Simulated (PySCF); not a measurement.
Excitations are Tamm–Dancoff values on a coarser integration grid. The basis has no diffuse functions, so Rydberg states are missing or too high.

Cartesian coordinates (Å):
```xyz
13

C      2.1354    -0.1468    -0.7555
S      0.9766    -1.1243     0.2407
C     -0.5708    -0.4532    -0.3350
C     -1.0305     0.9048     0.1270
C     -1.6935    -0.3339     0.6571
H      3.1411    -0.4481    -0.4647
H      2.0097     0.9177    -0.5591
H      2.0015    -0.3448    -1.8188
H     -0.8430    -0.7454    -1.3424
H     -0.3780     1.4483     0.7964
H     -1.5731     1.5177    -0.5807
H     -2.6899    -0.5776     0.3147
H     -1.4856    -0.6145     1.6804
```
Charge 0, spin multiplicity 1.

### Question
What total energy, S1 excitation (TDA) and HOMO does M06-2X/def2-TZVP // B3LYP-D3(BJ)/def2-TZVP (PySCF) give?

### Answer

```yaml
total_energy: -555.3738 Ha
S1 excitation (TDA): 5.46 eV
HOMO: -7.46 eV
```
